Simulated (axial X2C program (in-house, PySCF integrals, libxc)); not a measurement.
Outer orbitals of FrP⁺ at 3.938 Å, PBEsol

Computed with an in-house all-electron X2C program for linear molecules (integrals from PySCF). Spin-free means the one-electron spin-free X2C Hamiltonian; two-component (2c) means X2C with spin–orbit coupling and atomic mean-field two-electron Coulomb and Gaunt terms, so the difference of the two also holds small scalar two-electron terms. Basis: Fr dyall-cv3z [16s18p12d6f1g], P dyall-v3z [8s7p2d1f] (cores contracted in-house); Gaussian nuclei, density fitting, unrestricted open shells. Masses: Fr 223.020 u, P 30.974 u.

The distance is close to the 2c PBE0 minimum; the highest filled and lowest empty levels are listed.

Spin-free orbitals, state M_S = 3/2, Λ = 0 (beyond evenly filled blocks: σα, π+α, π-α) (Löwdin shares):

```tsv
symmetry	occupied	ε (eV)	atomic character
σα	yes	-33.30	100% Fr s
σβ	yes	-33.29	100% Fr s
σα	yes	-18.53	92% P s, 5% Fr p, 2% Fr d
π-α	yes	-17.24	100% Fr p
π+α	yes	-17.24	100% Fr p
σβ	yes	-17.24	98% Fr p
π+β	yes	-17.24	100% Fr p
π-β	yes	-17.24	100% Fr p
σα	yes	-17.22	97% Fr p, 2% P s
σβ	yes	-15.78	92% P s, 4% Fr p, 2% Fr d
σα	yes	-10.15	92% P p, 3% Fr d, 2% Fr p
π-α	yes	-9.92	98% P p
π+α	yes	-9.92	98% P p
σβ	no	-7.75	86% P p, 6% Fr s, 4% Fr d
π+β	no	-7.39	96% P p, 2% Fr d
π-β	no	-7.39	96% P p, 2% Fr d
σα	no	-5.56	94% Fr s, 2% P p
```

Spinors with spin–orbit coupling (state Ω = 3/2):

| ω | occupied | ε (eV) | atomic character | λ mixture |
| --- | --- | --- | --- | --- |
| 1/2 | yes | -33.28 | 100% Fr s | 100% σ |
| -1/2 | yes | -33.27 | 100% Fr s | 100% σ |
| 1/2 | yes | -20.50 | 100% Fr p | 66% π, 34% σ |
| -1/2 | yes | -20.50 | 100% Fr p | 67% π, 33% σ |
| 1/2 | yes | -18.51 | 93% P s, 3% Fr p, 2% Fr d | 100% σ |
| -1/2 | yes | -16.06 | 69% Fr p, 30% P s | 77% σ, 23% π |
| 3/2 | yes | -15.95 | 100% Fr p | 100% π |
| 1/2 | yes | -15.95 | 99% Fr p | 67% σ, 33% π |
| -3/2 | yes | -15.94 | 100% Fr p | 100% π |
| -1/2 | yes | -15.69 | 64% P s, 34% Fr p | 90% σ, 10% π |
| 1/2 | yes | -10.15 | 92% P p, 3% Fr d, 2% Fr p | 100% σ |
| -1/2 | yes | -9.94 | 98% P p | 100% π |
| 3/2 | yes | -9.90 | 98% P p | 100% π |
| -1/2 | no | -7.76 | 86% P p, 6% Fr s, 4% Fr d | 100% σ |
| 1/2 | no | -7.41 | 96% P p, 2% Fr d | 100% π |
| -3/2 | no | -7.38 | 96% P p, 2% Fr d | 100% π |
| 1/2 | no | -5.59 | 94% Fr s, 2% P p | 100% σ |

Mulliken charges and populations of the two-component result (they depend on the basis, above all on diffuse functions):

Fr 0.94 e (s 12.02 p 30.01 d 30.03 f 14.00), P 0.06 e (s 6.00 p 8.94). ⟨Lz⟩ = 0.00 ħ and ⟨Sz⟩ = 1.50 ħ (0.03 and 1.47 on the two atoms), which add up to Ω.

The state is a single determinant with fixed occupations, the lowest that a limited PBE0 search found. Density functionals use the spin component along the axis (collinear). With several unpaired electrons one determinant need not be a pure state. This is the top spin component of a Σ state; components of lower Ω are not single determinants and can lie lower.

Run times: 3 timed runs behind this (inputs of 2 atoms) took 3.4 to 61 s of wall time each, on one thread of Arm Neoverse V1. The hosts were shared, so the times are rough.
